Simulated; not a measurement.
CH$_{6}$N$_{2}$SiZn (`[NH2][Zn][N]1C[SiH2]1`). The species carries charge 0 and has multiplicity 1.

| atom | x (Å) | y (Å) | z (Å) |
| --- | --- | --- | --- |
| N1 | -0.616 | 3.079 | -0.539 |
| Zn2 | -0.341 | 1.315 | -0.230 |
| N3 | 0.034 | -0.418 | 0.072 |
| C4 | 1.292 | -1.207 | 0.209 |
| Si5 | -0.322 | -2.051 | 0.360 |
| H6 | -1.055 | 3.332 | -1.412 |
| H7 | -1.052 | 3.614 | 0.199 |
| H8 | 1.898 | -0.999 | 1.092 |
| H9 | 1.895 | -1.313 | -0.694 |
| H10 | -0.865 | -2.464 | 1.678 |
| H11 | -0.869 | -2.889 | -0.735 |

What are the harmonic wavenumbers in cm⁻¹ at PBE0-D4/def2-TZVP (finite differences of forces, unscaled)? (An estimate is asked.)

The calculation gave: 45, 85, 130, 157, 227, 351, 412, 497, 638, 657, 688, 744, 762, 811, 826, 983, 1083, 1095, 1167, 1471, 1564, 2226, 2232, 3062, 3128, 3567, 3659.

Is this a minimum?

Yes, all 27 modes are real.

Give the ideal-gas thermochemistry at 298.15 K and 1 bar (rigid rotor, harmonic oscillator; point group Cs, symmetry number 1).

Zero-point energy 193.0 kJ/mol; H(298) − E = 216.5 kJ/mol; entropy 373.9 J/(mol·K), of which translation 170.4, rotation 114.7, vibration 88.8; G(298) − E = 105.0 kJ/mol. Modes under 100 cm⁻¹ are hindered rotations or soft bends, so the harmonic entropy is rough.

Rotational constants (cm⁻¹)?

0.4132, 0.03887, 0.03646.

Wall-clock times of runs on this molecule (11 atoms): PBE0-D4/def2-TZVP relaxation, 36 s; PBE0-D4/def2-TZVP vibrational analysis, 3.2 min. They ran on 4 threads of Intel Xeon Platinum 8488C. The hosts were shared with other jobs. The program was a development build.
